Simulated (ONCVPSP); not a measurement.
Varying the ONCV potential for Md (Z = 101)

Base potential:

```json
{
  "Element": "Md",
  "Generator": "ONCVPSP 4.0.1",
  "Type": "optimised norm-conserving Vanderbilt (ONCV)",
  "Functional": "PBE",
  "Relativity": "scalar-relativistic",
  "Frozen core": "[Xe] 4f14 5d10 5f12",
  "Valence charge": "11",
  "Reference configuration": "6s2 6p6 6d1 7s1 (charge +1)",
  "Partial waves": "6s+7s: rc 2.25 bohr, ncon 4, nbas 7, qcut 6.4 1/bohr, 3 projectors, debl 3.6 Ha; 6p: rc 1.55 bohr, ncon 4, nbas 8, qcut 6.3 1/bohr, 2 projectors, debl 2.5 Ha; 6d: rc 3.05 bohr, ncon 3, nbas 8, qcut 6.2 1/bohr, 1 projector",
  "Local potential": "polynomial inside 1.20 bohr (lpopt 5, dvloc0 0 Ha)",
  "Core correction": "none"
}
```

Cutoffs, loose and tight: the cutoffs (Ha) at which the residual kinetic energy of the hardest occupied pseudo-wave falls to 1 and 0.1 mHa per electron. They do not see the model core or the augmentation charge, which bear on the density cutoff. Test errors are all-electron minus pseudo excitation energies from the reference, over the configurations 6s2 6p6 6d1 7s2; 6s2 6p6 6d1 7s0; 6s2 6p6 6d0 7s0; 6s1 6p6 6d1 7s2. A dash means not determined; rows that change the core or the reference have their own tests. The largest error is taken over the tests solved by every variant that gives reliable tests at all: 6s2 6p6 6d0 7s0; 6s2 6p6 6d1 7s0; 6s2 6p6 6d1 7s2.

A true bound ghost makes a file unfit for plane-wave use even where its test errors are small: the radial tests pick states by their node count and pass the ghost by.

| change | outcome | cutoff, loose | cutoff, tight | bound ghosts | GHOST(+) flags above zero | largest test error (meV) |
| --- | --- | --- | --- | --- | --- | --- |
| base | generated | 19 Ha | 67 Ha | none | s, p | +20 |
| local potential polynomial inside 1.20 bohr (lpopt 5, dvloc0 -2.5 Ha) | generated | 19 Ha | 67 Ha | s | p, d | +21 |
| local potential polynomial inside 1.20 bohr (lpopt 5, dvloc0 -0.5 Ha) | generated | 19 Ha | 67 Ha | s | p | +20 |
| local potential polynomial inside 1.20 bohr (lpopt 5, dvloc0 1.5 Ha) | generated | 19 Ha | 67 Ha | none | s, p | +20 |
| local potential polynomial inside 1.20 bohr (lpopt 5, dvloc0 3 Ha) | generated | 19 Ha | 67 Ha | none | s, p | +20 |
| local potential polynomial inside 1.20 bohr (lpopt 5, dvloc0 4 Ha) | generated | 19 Ha | 67 Ha | none | s, p | +20 |
| local potential polynomial inside 1.20 bohr (lpopt 5, dvloc0 6 Ha) | generated | 19 Ha | 67 Ha | none | s, p | +20 |
| local potential polynomial inside 1.20 bohr (lpopt 5, dvloc0 7.5 Ha) | generated | 19 Ha | 67 Ha | none | s, p | +20 |
| local potential polynomial inside 1.20 bohr (lpopt 5, dvloc0 9 Ha) | generated | 19 Ha | 67 Ha | none | s, p | +20 |

Reading the sweep of the dvloc0 (base included, trends over the rows without a ghost): The loose cutoff stays near 19 Ha. The median size of the test errors (rows with all tests solved) stays near 19.4 meV. Bound ghosts are found at -2.5, -0.5 Ha.

Time and hardware: 9 timed runs behind this took 6.4 to 8.2 s of wall time each (median 7.3 s), on one thread (processor not recorded).
